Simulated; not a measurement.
Gas-phase electronic energies from the program, PBE0-D4/def2-TZVP geometries. CBS: MP2 limit from def2 TZ/QZ plus the TZ coupled-cluster correction, frozen cores. DFT in def2-TZVPP. B3LYP here is the variant with VWN-RPA as its local correlation; programs differ in this. One conformer a species, not always the lowest.

Consider the ligand exchange at the Si–N bond: `CB1CN1[SiH3]` + `CC(C)=N` → `CC(C)=N[SiH3]` + `CB1CN1`.

| level | ΔE (kJ/mol) |
| --- | --- |
| B3LYP-D4 | 43.3 |
| r2SCAN | 42.7 |
| PBE0 | 42.2 |
| CCSD/def2-TZVPP | 49.5 |

(1) What does CCSD(T)/CBS give? (An estimate is asked.)

Largest T1 diagnostic among the species: 0.012.

Answers

(1) Computed: +46.7 kJ/mol. The listed levels differ from it by -3.4, -4.0, -4.5, 2.8 kJ/mol.

In def2-TZVPP, CCSD(T) changes the Hartree–Fock value by −6.5 kJ/mol (the triples alone add −1.4 kJ/mol) and MP2 changes it by −7.4 kJ/mol.

CCSD(T)/CBS has its own doubt, a few kJ/mol and more with outer-core shells, so smaller differences from it don't rank the levels.

Wall-clock times of runs on species here: PBE0-D4/def2-TZVP vibrational analysis (2 runs), 2 to 4.8 min each. They ran on 2 threads of Arm Neoverse V1 or Intel Xeon at 2.5 GHz. Shared hosts; development build.
